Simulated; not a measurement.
PBE against PBE0 for BH5Si2, multiplicity 1. Each level is taken at its own relaxed geometries (where no basis is named, def2-TZVP; correlated levels with the program's default frozen cores; DFT functionals carry a dispersion term only where D3 is named).

The structure compared is the lowest at PBE0 among those that both levels reach and that pass the checks made (modes over 15 cm⁻¹, clear bonding, no singlet with degenerate open orbitals and, where defined, T1 under 0.022 for singlets or 0.03 for open shells and <S²> within 0.1 of the pure value). Its geometry at PBE:

```xyz
8

Si     0.7362     0.3338    -1.7349
B      1.2392     0.0460     0.0167
Si    -0.8965    -0.2349     0.1530
H      1.7386    -0.1397     1.0852
H      1.3334     1.2780    -0.4161
H     -0.7745    -1.3151     1.1826
H     -1.7229     0.8824     0.7033
H     -1.6532    -0.8504    -0.9899
```
Charge 0, spin multiplicity 1.

At PBE0 another end (bonds 3 B–H, 2 B–Si, 4 H–Si, 1 Si–Si; C1) lies 0.3 kcal/mol lower; it is left out because it fails a check (borderline bonding).

```csv
quantity,PBE,PBE0,MP2,PBE − PBE0
"B[SiH]=[SiH2] (Cs) above formed Si–H, B–Si (bonds: 2 B–H, 2 B–Si, 4 H–Si, 1 Si–Si) (C1) (kcal/mol)",6.3,6.4,-,-0.2
"[B][SiH2][SiH3] (Cs) above formed Si–H, B–Si (bonds: 2 B–H, 2 B–Si, 4 H–Si, 1 Si–Si) (C1) (kcal/mol)",62.3,59.6,-,+2.8
shortest B–H bond (Å),1.194,1.187,1.184,+0.007
longest B–H bond (Å),1.309,1.306,1.305,+0.004
shortest B–Si bond (Å),1.845,1.827,1.832,+0.018
longest B–Si bond (Å),2.158,2.162,2.205,-0.003
shortest Si–H bond (Å),1.495,1.485,1.477,+0.010
longest Si–H bond (Å),1.728,1.713,1.697,+0.016
mean Si–Si bond (Å),2.560,2.557,2.553,+0.003
highest mode (cm⁻¹),2641,2708,2757,-67
harmonic zero-point energy (kcal/mol),27.80,28.68,29.50,-0.88
```

A dash: that level gave no like point that passes the checks.

From some starts the two end differently, for example:
- [H]/B=[SiH]\[SiH3]: PBE gives formed B–Si, B–H (bonds: 2 B–H, 2 B–Si, 4 H–Si, 1 Si–Si) (C1 minimum); PBE0 gives same bonds (C1 minimum, +23.8 kcal/mol above the structure compared). PBE0 reaches the first structure from another start.

Energy differences are electronic, without zero-point terms. The ab initio and DFT runs are restricted. MP2 started from a stationary point reached with PBE/def2-TZVP. Only some starts were tried; other isomers or loose complexes may lie lower. Modes are matched by rank, not by symmetry. 

PBE0 is itself an approximate functional, so these are differences between two approximations. Differences are taken before rounding.
Bonds are judged by distance (1.2 times the sum of covalent radii, 1.32 for bridging hydrogen, 1.5 where pieces are held stiffly; atoms across a flat four-ring of two O, N, S or halogen bridges, and doubly bridged s-block atoms, are not joined).
